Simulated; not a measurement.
All-electron atom: Np24+ in [Xe] 4f14 5d1 (the NIST ground configuration).

All-electron calculation, scalar-relativistic Kohn-Sham, PBEsol, spin-polarised, spherical densities, finite nucleus; open shells are filled with parallel spins first (spin-orbit coupling, left out, can overturn this in heavy ions); Fermi nuclear charge, rms radius 5.7436 fm. Program: a radial shooting solver on a logarithmic mesh with Libxc functionals.

Energy parts (hartree):
| part | energy |
|---|---|
| total | -28524.1764 |
| kinetic | 33685.8311 |
| electron-nucleus | -70821.4956 |
| Hartree | 9062.5576 |
| exchange-correlation | -451.0695 |

Orbitals (lengths in bohr, moments of r in powers of bohr; <r^-3> diverges for s and p1/2; r(90%) holds 90 % of the orbital's charge):
orbital  occ.  eigenvalue (hartree)  <r^-3>  r(90%)       <r^4>  <1/r>
1s up       1             -4394.524       -  0.0249   1.852e-07  124.9
1s down     1             -4394.523       -  0.0249   1.852e-07  124.9
2s up       1             -842.9244       -  0.0882  0.00002521  29.47
2s down     1             -842.9135       -  0.0882  0.00002521  29.47
2p up       3             -702.0414   49720  0.0862  0.00002315  24.49
2p down     3             -702.0319   49730  0.0862  0.00002315  24.49
3s up       1             -229.4969       -   0.214   0.0008862  10.86
3s down     1             -229.4917       -   0.214   0.0008862  10.86
3p up       3             -190.4517   12130   0.224    0.001063  9.466
3p down     3             -190.4461   12130   0.224    0.001063  9.466
3d up       5             -157.0713    1337   0.211   0.0008197  8.774
3d down     5             -157.0628    1337   0.211   0.0008197  8.774
4s up       1             -74.24422       -   0.448     0.01753  4.765
4s down     1             -74.23411       -   0.448     0.01753  4.765
4p up       3             -61.41394    3247   0.487     0.02420  4.190
4p down     3             -61.40402    3246   0.487     0.02419  4.190
4d up       5             -48.69248   328.8   0.514     0.02966  3.796
4d down     5             -48.68054   328.9   0.514     0.02962  3.797
4f up       7             -35.31811   74.85   0.524     0.03131  3.471
4f down     7             -35.30521   74.89   0.523     0.03121  3.472
5s up       1             -31.44227       -   0.869      0.2534  2.273
5s down     1             -31.38455       -   0.869      0.2527  2.276
5p up       3             -27.03828   933.8   0.954      0.3660  2.021
5p down     3             -26.97186   936.5   0.954      0.3655  2.023
5d up       1             -22.30434   90.46    1.05      0.5358  1.801
5d down     0             -22.23413   90.62    1.05      0.5361  1.802

The highest occupied level is 5d up at -606.93 eV. For comparison, the ionisation energy in NIST's Atomic Spectra Database is 626 eV (theoretical). In exact Kohn-Sham theory the highest level is minus the ionisation energy; the functional's error, spin-orbit coupling or QED terms that a run lacks, the filling of open shells and the uncertainty of a tabulated value can all part the two. Spin moment in Bohr magnetons: 1. The electron density at the nucleus is 7.456e+06 e/bohr^3 (large components only). Summed over all electrons, <r^2> = 9.310 bohr^2, which gives a Langevin (diamagnetic) susceptibility term of -7.37 x 10^-6 cm^3/mol. The spin density at the nucleus is -32.94 e/bohr^3 (1s -0.90, 2s -6.16, 3s 0.26, 4s 4.39, 5s -30.53). The density falls to 0.001 e/bohr^3 at r = 1.59 bohr.

Run time: the calculation behind this took 0.25 s of wall time on one thread (processor not recorded).
